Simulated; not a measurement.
Hs15+, 93 electrons, occupied as [Rn] 5f7.

All-electron calculation, non-relativistic Kohn-Sham, LB94 model potential, spin-polarised, spherical densities, point nucleus; open shells are filled with parallel spins first (spin-orbit coupling, left out, can overturn this in heavy ions); relativity is left out, which matters for an element this heavy. Program: a radial shooting solver on a logarithmic mesh with Libxc functionals.

Energy parts (hartree):
kinetic: 37529.3459
electron-nucleus: -87856.9276
Hartree: 13401.0940
(The LB94 potential has no energy functional, so no total or exchange-correlation energy is given.)

Orbitals (lengths in bohr, moments of r in powers of bohr; r(max) is where P^2 peaks; r(90%) holds 90 % of the orbital's charge):
orbital,occ.,eigenvalue (hartree),r(max),r(90%),<r^2>
1s down,1,-5172.770,0.009291,0.0248,0.0002609
1s up,1,-5172.770,0.009291,0.0248,0.0002609
2s down,1,-937.8792,0.05003,0.0889,0.003957
2s up,1,-937.8747,0.05003,0.0889,0.003957
2p down,3,-912.9225,0.03864,0.0788,0.002892
2p up,3,-912.9190,0.03864,0.0788,0.002892
3s up,1,-258.9051,0.1339,0.208,0.02324
3s down,1,-258.8512,0.1338,0.208,0.02324
3p up,3,-246.1709,0.1250,0.200,0.02103
3p down,3,-246.1254,0.1250,0.200,0.02103
3d up,5,-222.2695,0.09672,0.178,0.01567
3d down,5,-222.2444,0.09671,0.178,0.01567
4s up,1,-80.34467,0.2861,0.420,0.09861
4s down,1,-80.33681,0.2862,0.420,0.09867
4p up,3,-74.10560,0.2815,0.420,0.09732
4p down,3,-74.09335,0.2817,0.420,0.09739
4d up,5,-62.37293,0.2674,0.417,0.09279
4d down,5,-62.34842,0.2675,0.417,0.09288
4f up,7,-45.90527,0.2194,0.399,0.07962
4f down,7,-45.85570,0.2196,0.399,0.07972
5s up,1,-27.61352,0.5603,0.806,0.3708
5s down,1,-27.47410,0.5594,0.804,0.3690
5p up,3,-24.90285,0.5692,0.830,0.3889
5p down,3,-24.75708,0.5681,0.828,0.3869
5d up,5,-19.97341,0.5876,0.884,0.4318
5d down,5,-19.81626,0.5862,0.881,0.4292
5f up,7,-13.63757,0.6225,1.00,0.5337
5f down,0,-13.46817,0.6199,1.00,0.5304
6s up,1,-12.08717,1.061,1.50,1.298
6s down,1,-11.93298,1.065,1.51,1.315
6p up,3,-11.00516,1.106,1.57,1.421
6p down,3,-10.86540,1.112,1.58,1.443

The highest occupied level is 6p down at -295.66 eV. The configuration is held as typed, so some empty levels lie below it. Summed over all electrons, <r^2> = 25.49 bohr^2, which gives a Langevin (diamagnetic) susceptibility term of -20.2 x 10^-6 cm^3/mol. For comparison, the ionisation energy in NIST's Atomic Spectra Database is 351 eV (theoretical). In exact Kohn-Sham theory the highest level is minus the ionisation energy, but local and semilocal functionals leave it too shallow, through self-interaction and a potential that decays too fast; potentials with the right tail come closer. The spin density at the nucleus is -0.471 e/bohr^3 (1s 0.016, 2s 0.031, 3s -4.109, 4s 5.799, 5s -8.291, 6s 6.083).

Time and hardware: the calculation behind this took 0.18 s of wall time on one thread (processor not recorded).
